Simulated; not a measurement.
```yaml
crystal:
  periodic: [false, false, false]
  atoms:
    - {symbol: Si, position_ang: [-0.039177, -0.667667, -1.232573]}
    - {symbol: H, position_ang: [-1.146292, -0.585398, -2.226372]}
    - {symbol: H, position_ang: [1.021755, -1.572757, -1.757377]}
    - {symbol: S, position_ang: [-0.737053, -1.275870, 0.714354]}
    - {symbol: Si, position_ang: [0.038792, 0.667561, 1.232647]}
    - {symbol: H, position_ang: [-1.020262, 1.573538, 1.759652]}
    - {symbol: H, position_ang: [1.147656, 0.583882, 2.224410]}
    - {symbol: S, position_ang: [0.734580, 1.276721, -0.714743]}
basis:
  gaussian: {orbitals: def2-mTZVPP, fitting: {mean_field: cc-pVTZ-jkfit}, nuclear_model: gaussian}
hamiltonian: {xc: {name: TPSS}}
scf: {lower_state_search: off}
output: {forces: true}
```

```sh
$ dft run in.yaml --threads 4 --pin off --events-out ev --progress --plain --max-ram 3916MiB
```

**Question.** Predict how the program answers.

**Answer.** The input was rejected before any iteration. The method's name isn't one that the program takes here.
```
Error: YAML parse error: error: line 14 column 19: hamiltonian.xc: no functional is named "TPSS"; the names, which are not case-sensitive, are SVWN5, SPW92, PBE, PBE0, PBEsol, revPBE, revPBE0, RPBE, rPW86-PBE, HSE06, wPBEh, LC-wPBE, HISS, HF, BLYP, B3LYP, B3LYP5, BHLYP, CAM-B3LYP, r2SCAN, r2SCANh, r2SCAN0, r2SCAN50, B97, wB97, wB97X, wB97X-V, B97M-V, wB97M-V, B2PLYP, B2GP-PLYP, PBE0-DH, PBE-QIDH
12 | basis:
13 |   gaussian: {orbitals: def2-mTZVPP, fitting: {mean_field: cc-pVTZ-jkfit}, nuclear_m…
14 | hamiltonian: {xc: {name: TPSS}}
15 | scf: {lower_state_search: off}
16 | output: {forces: true}
```

The run behind this (8 atoms in its input) lasted 0.05 s of wall time on 4 threads of Arm Neoverse V1. The host was shared, and the program was a development build.
